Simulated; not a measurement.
Question: Valence configurations of Cf+ (all share [Rn]). Calculated with a radial shooting solver on a logarithmic mesh with Libxc functionals: scalar-relativistic Kohn-Sham, PBE, spin-polarised, spherical densities, point nucleus; open shells are filled with parallel spins first (spin-orbit coupling, left out, can overturn this in heavy ions). Order these by energy: 5f9 6d1 7s1; 5f9 7s2; 5f9 7s1 7p1; 5f9.5 6d0.5 7p1; 5f10 7s1; 5f9 7p2; 5f11; 5f7 7s1 7p3; 5f10 7p1; 5f9 6d1 7p1.

Answer: From the lowest, in eV above it: 5f10 7s1 0.000; 5f11 1.720; 5f9 7s2 2.227; 5f9 6d1 7s1 3.540; 5f10 7p1 4.388; 5f9.5 6d0.5 7p1 6.165; 5f9 7s1 7p1 6.381; 5f9 6d1 7p1 8.449; 5f9 7p2 11.574; 5f7 7s1 7p3 35.136. NIST lists [Rn] 5f10 7s1 as the ground configuration; this level of theory agrees among the configurations tried. The energies are those of spherical high-spin densities, not of single terms.

Cost: 10 timed runs behind this took 0.5 to 0.56 s of wall time each (median 0.54 s), on one thread (processor not recorded).
